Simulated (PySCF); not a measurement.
# Assigning NMR signals

Bonds (- single, = double, # triple, : aromatic): N1#C2, C2-C3, C3=C4, C4-C5, C5=C6, C6-C7, C7=C8, C8-F9, C7-Si10, Si10-C4. C3 carries H11; C5 carries H12; C6 carries H13; C8 carries H14; Si10 carries H15, H16. Stereochemistry as in N#C/C=C1C=C/C(=C/F)[SiH2]\1.

[PySCF 2.14.0 with density-fitted response routines: PBE0/pcSseg-1 with gauge-including orbitals; coordinates at the GFN2-xTB level; relativity neglected; single conformer; fast rotation and ring inversion assumed for equivalent nuclei; isolated molecule]

δ = σ(ref) − σ, references computed at the same level: 13C, 1H vs TMS.

(1) Assign these signals to the numbered atoms. 13C{1H} NMR (computed): δ 168.4 (CH), 167.5 (C), 149.0 (CH), 145.6 (CH), 124.5 (C), 121.4 (C), 108.2 (CH).

(2) Assign these signals to the numbered atoms. 1H NMR (600 MHz, computed): δ 7.68 (m, 1H), 7.35 (d, 1H), 6.97 (m, 1H), 5.43 (s, 1H), 4.95 (s, 2H).

Answers

(1) 
| δ (ppm) | atoms | environment | reason |
| --- | --- | --- | --- |
| 168.4 | C8 | alkene CH | – |
| 167.5 | C4 | fully substituted alkene carbon | – |
| 149.0 | C6 | alkene CH | as expected for a trigonal carbon in a double bond |
| 145.6 | C5 | alkene CH | – |
| 124.5 | C7 | fully substituted alkene carbon | an sp2 carbon of a C=C bond |
| 121.4 | C2 | nitrile carbon | this is the usual window of a C≡N carbon, which has no attached hydrogen |
| 108.2 | C3 | alkene CH | an sp2 carbon of a C=C bond |

C8 and C4 lie closer than the usual error of such a calculation, so a measured spectrum could show them in the other order.

(2) 
```tsv
δ (ppm)	atoms	environment	reason
7.68	H14	hydrogen on an alkene CH	a vinylic proton, deshielded by the sp2 carbon and the C=C anisotropy
7.35	H12	hydrogen on an alkene CH	–
6.97	H13	hydrogen on an alkene CH	–
5.43	H11	hydrogen on an alkene CH	–
4.95	H15/H16	hydrogen on a silicon bonded to 2 C, in a 5-membered ring	–
```

Splittings by 19F in the carbon and heteronuclear signals aren't shown, as no couplings were computed. Shifts are as computed. Against solution values, carbons near 30 ppm lie about +3 ppm off and those near 130 ppm about +5 ppm. Of 1309 compounds with measured shifts, 239 miss one by over three times the rms of a fit or turn the order of signals round; such compounds aren't used in these exercises. Multiplicities follow the n + 1 count of equivalent neighbours, as no J values were calculated; m marks all less simple cases, F and P coupling included.

Run time: the PBE0/pcSseg-1 NMR shielding run behind this (16 atoms in its input) needed 94 s of wall time on one thread of Arm Neoverse N1, with a peak memory of 0.92 GiB. The host was shared with other jobs.
